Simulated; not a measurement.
Job for C2H2BF2N, SMILES F[C@H]1B(C=N1)F, PBE/def2-TZVPD. The structure is a stationary point at r2SCAN-D4/def2-SVP. The structure was generated by enumeration; whether it is a known compound was not checked.

Input:
```yaml
crystal:
  periodic: [false, false, false]
  atoms:
    - {symbol: F, position_ang: [1.94045932, -0.08004548, 0.00377984]}
    - {symbol: B, position_ang: [0.72304338, 0.28209805, 0.35408584]}
    - {symbol: C, position_ang: [-0.12533498, 1.54667340, 0.09175954]}
    - {symbol: N, position_ang: [-1.11017366, 0.77328556, -0.27551528]}
    - {symbol: C, position_ang: [-0.65795965, -0.50314052, 0.37154203]}
    - {symbol: F, position_ang: [-0.80455376, -1.59365971, -0.43144944]}
    - {symbol: H, position_ang: [-0.13275221, 2.63135132, -0.07039352]}
    - {symbol: H, position_ang: [-1.23463131, -0.65269106, 1.29778840]}
basis:
  gaussian:
    orbitals: def2-TZVPD
hamiltonian:
  xc: {name: PBE}
```

Output:

```
WARN dft: RAYON_NUM_THREADS=2 ignored (pool sized by the plan → 2); use --threads N
Functional definition: PBE
integrals: 0.16 GiB planned
1188 factors; their error is unknown
mean field: 1.28 GiB planned
mean field evaluation 1: about -9692.4567 eV, gradient 5.8e1 eV
mean field evaluation 2: about -9674.2765 eV, gradient 1.0e2 eV
mean field evaluation 4: about -9699.6227 eV, gradient 8.0e0 eV
mean field evaluation 8: about -9699.7632 eV, gradient 1.5e-1 eV
mean field evaluation 16: about -9699.7320 eV, gradient 7.2e-4 eV
mean field -9699.73198797 eV, -356.4585758434 hartree, gradient 2.2e-5 eV, S^2 0.000000; 0 other end points of the search recorded, 0 dependent functions left out
reference -9699.73204538 eV, -356.4585779531 hartree; 22, 22 occupied and 224, 224 virtual orbitals, 1188 factors
Total energy: -9699.73204538 eV, -356.4585779531 hartree
```

The calculation finished and met its thresholds.

Cost: roughly 8 core-seconds.
